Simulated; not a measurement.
Reactions of Cl$_{2}$H$_{3}$NOTi (`[NH2][Ti]([OH])([Cl])[Cl]`).

Calculated with an electronic-structure code (gas phase, PBE0-D4/def2-TZVP geometries, no zero-point term in ΔE). CCSD(T)/CBS is the MP2 limit (def2-TZVPP, def2-QZVPP) plus CCSD(T) − MP2 in def2-TZVPP, frozen cores. This one scheme is used for every species. Functionals use def2-TZVPP. def2 core potentials past Kr. For In, Ti, W outer-core shells are correlated without core-valence functions, which leaves a few kJ/mol of doubt a bond. Scalar relativity is left out up to krypton. One conformer a species, not always the lowest.

```tsv
reaction	CCSD(T)/CBS(def2) (kJ/mol)
`[NH2][Ti]([OH])([Cl])[Cl]` + `C[CH2][InH][NH2]` → `[NH2][Ti]([NH2])([Cl])[Cl]` + `C[CH2][InH][OH]`	33
`[NH2][Ti]([OH])([Cl])[Cl]` + `C[CH](C)[AlH][OH]` → `[OH][Ti]([OH])([Cl])[Cl]` + `C[CH](C)[AlH][NH2]`	-1
`[NH2][Ti]([OH])([Cl])[Cl]` + `B[Si](C)(F)Cl` → `[OH][Ti]([Cl])([Cl])[Cl]` + `B[Si](C)(N)F`	-24
`[NH2][Ti]([OH])([Cl])[Cl]` + `F[SiH](F)[SiH3]` → `[NH2][Ti]([OH])([F])[Cl]` + `F[SiH]([SiH3])Cl`	34
`[NH2][Ti]([OH])([Cl])[Cl]` + `OCCO[SiH3]` → `[NH2][Ti]([OH])([OH])[Cl]` + `[SiH3]OCCCl`	?
`[NH2][Ti]([OH])([Cl])[Cl]` + `C[Si]N(C)C` → `[CH3][Ti]([OH])([Cl])[Cl]` + `CN(C)[Si]N`	?
`[NH2][Ti]([OH])([Cl])[Cl]` + `CC1=CC(C(F)(F)F)=[O+][Ti-]([Cl])([Cl])([Cl])[O]1` → `CC1=CC(C(F)(F)F)=[O+][Ti-]([OH])([Cl])([Cl])[O]1` + `[NH2][Ti]([Cl])([Cl])[Cl]`	-2
`[NH2][Ti]([OH])([Cl])[Cl]` + `FC1=N[SiH]1F` → `[OH][Ti]([F])([Cl])[Cl]` + `N[SiH]1N=C1F`	-18
`[NH2][Ti]([OH])([Cl])[Cl]` + CH₄ → `[CH3][Ti]([OH])([Cl])[Cl]` + NH₃	?
`[NH2][Ti]([OH])([Cl])[Cl]` + `[OH][W]([OH])([F])([Cl])([Cl])[Cl]` → `[NH2][Ti]([Cl])([Cl])[Cl]` + `[OH][W]([OH])([OH])([F])([Cl])[Cl]`	-30
```

(1) Fill in the missing values. (Estimate.)

Largest T1 diagnostic: 0.025, for `[NH2][Ti]([NH2])([Cl])[Cl]`.

## Answers

(1) The program gave: `[NH2][Ti]([OH])([Cl])[Cl]` + `OCCO[SiH3]` → `[NH2][Ti]([OH])([OH])[Cl]` + `[SiH3]OCCCl`: +13.9 kJ/mol; `[NH2][Ti]([OH])([Cl])[Cl]` + `C[Si]N(C)C` → `[CH3][Ti]([OH])([Cl])[Cl]` + `CN(C)[Si]N`: +1.2 kJ/mol; `[NH2][Ti]([OH])([Cl])[Cl]` + CH₄ → `[CH3][Ti]([OH])([Cl])[Cl]` + NH₃: +100.3 kJ/mol.

Wall-clock times of runs on species here (4 to 19 atoms): PBE0-D4/def2-TZVPP single point (29 runs), 0.25 to 7 s each on 2 to 11 threads, plus one NVIDIA H100 GPU for 5 of the runs; CCSD(T)/def2-TZVPP single point (29 runs), 0.55 s to 5.4 min each on 2 to 11 threads, plus one NVIDIA H100 GPU for 6 of the runs. They ran on various AMD EPYC, Arm Neoverse and Intel Xeon processors (where recorded). Some hosts and some GPUs were shared, and the program was a development build.
